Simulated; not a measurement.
Problem. The table gives one normalised radial function P(r) = r R(r) of Am4+ in [Xe] 4f14 5d10 5f5 6s1 6p6 7s1 (r in bohr). All-electron calculation, scalar-relativistic Kohn-Sham, RPBE, spin-unpolarised, spherical densities, point nucleus. Program: a radial shooting solver on a logarithmic mesh with Libxc functionals.

| r | P |
|---|---|
| 0.001159 | 0.0034 |
| 0.001858 | 0.0071 |
| 0.002979 | 0.0149 |
| 0.004775 | 0.0303 |
| 0.007656 | 0.0592 |
| 0.01227 | 0.1064 |
| 0.01968 | 0.1629 |
| 0.03155 | 0.1787 |
| 0.05057 | 0.0580 |
| 0.08108 | -0.1884 |
| 0.13 | -0.1862 |
| 0.2084 | 0.2598 |
| 0.3341 | 0.1579 |
| 0.5356 | -0.5048 |
| 0.8587 | 0.0878 |
| 1.377 | 0.9410 |
| 2.207 | 0.5627 |
| 3.538 | 0.0822 |
| 5.673 | 0.0019 |
| 9.095 | 0.0000 |

Which n and l does it have? It may be an empty orbital.

Solution. n = 6, l = 1: the number of nodes gives n - l - 1 = 4, the rise at small r (about r^(l+1), flatter next to the nucleus through relativity) gives l, and the extent must fit the shell. The curve is that of 6p. 6p: eigenvalue -66.409 eV, 4 radial nodes at r = 0.0570, 0.162, 0.370, 0.828 bohr, <r> = 1.60 bohr, 90 % of the charge inside 2.27 bohr.

Cost: the run behind this took 0.21 s of wall time on one thread (processor not recorded).
